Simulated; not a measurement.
Program: an electronic-structure code. Geometries: PBE0-D4/def2-TZVP. ΔE: electronic, gas phase. CCSD(T)/CBS is the MP2 limit (def2-TZVPP, def2-QZVPP) plus CCSD(T) − MP2 in def2-TZVPP, frozen cores. This one scheme is used for every species. Elements past krypton have def2 core potentials. For Sn outer-core shells are correlated without core-valence functions, which leaves a few kJ/mol of doubt a bond. Each species was taken in one conformer, which may not be the lowest.

`C[O][Sn][NH2]` + `[SiH3]N[SiH3]` → `[NH2][Sn][N]([SiH3])[SiH3]` + CH₃OH  (ligand exchange at the Sn–O bond)

| species | CCSD(T)/CBS(def2) energy (Eh) |
| --- | --- |
| `C[O][Sn][NH2]` | -384.99617 |
| `[SiH3]N[SiH3]` | -637.10515 |
| `[NH2][Sn][N]([SiH3])[SiH3]` | -906.48226 |
| CH₃OH | -115.61712 |

Question: Work out ΔE.

Answer: ΔE = (-906.48226) + (-115.61712) − (-384.99617) − (-637.10515) = 0.00194 Eh = +5.1 kJ/mol.

Largest T1 diagnostic among the species: 0.017.

The D4 term adds −12.6 kJ/mol with B3LYP and −7.0 kJ/mol with PBE0; it sums over pairs of atoms, weighted by their polarisabilities, and B3LYP, whose exchange is more repulsive, gets the larger term. From PBE to PBE0 (25 % exact exchange), in def2-TZVPP and without D4, ΔE moves by −4.1 kJ/mol.

B3LYP here is the variant with VWN-RPA as its local correlation; programs differ in this.

Wall-clock times of runs on species here (6 to 13 atoms): PBE0-D4/def2-TZVPP single point (4 runs), 1.2 to 7.5 s each on 2 to 4 threads, plus one NVIDIA H100 GPU for one of the runs; PBE0-D4/def2-TZVP vibrational analysis (3 runs), 29 s to 2.9 min each on 2 to 4 threads. The processor was AMD EPYC 7R13 (where recorded). Some hosts and some GPUs were shared, so the times are rough. The program was a development build.
